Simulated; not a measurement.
The gradient vanishes at this geometry of BiH3 (point group D3h).

```xyz
4

Bi     0.0000     0.0000     0.0000
H      1.7011     0.0000     0.0000
H     -0.8506     1.4732     0.0000
H     -0.8506    -1.4732     0.0000
```
Charge 0, spin multiplicity 1.

Task: Minimum or saddle, according to frozen-core CCSD(T)/def2-TZVP with def2 ECPs, restricted?

Result: First-order saddle, 1566i cm⁻¹. Modes (cm⁻¹): 1566i, 621, 621, 2020, 2105, 2105. The lowest imaginary mode moves mainly H2, H3, H4. Stepping along it and relaxing lowers the energy by 2.62 eV: the bonds are kept, in a shape that is pyramidal, angles summing to 271° (that point against this one: Bi–H 1.79 against 1.70 Å; sorted bond angles differing by up to 30°), and the point group is then C3v (minimum). Frozen orbitals beyond the core potentials: 4. Spin–orbit coupling is left out, which matters for heavy atoms.
